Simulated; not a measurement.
The numbers below are computed, except where a source is named.
The manganese ion Mn2+, configuration [Ar] 3d5 (the NIST ground configuration). Level of theory: Dirac Kohn-Sham, XLYP, spin-unpolarised, spherical densities, point nucleus; open shells fill j = l - 1/2 first (a radial shooting solver on a logarithmic mesh with Libxc functionals).

X-ray form factor f0, the Fourier transform of the density (f0(0) = 23):

sin(theta)/lambda (1/angstrom)  f0 (electrons)
0.05                                    22.697
0.1                                     21.841
0.15                                    20.574
0.2                                     19.064
0.25                                    17.463
0.3                                     15.884
0.4                                     13.059
0.5                                     10.855
0.6                                      9.262
0.8                                      7.381
1                                        6.359
1.25                                     5.391
1.5                                      4.482
2                                        2.963

Time and hardware: the run behind this needed 0.16 s (wall time) on one thread (processor not recorded).
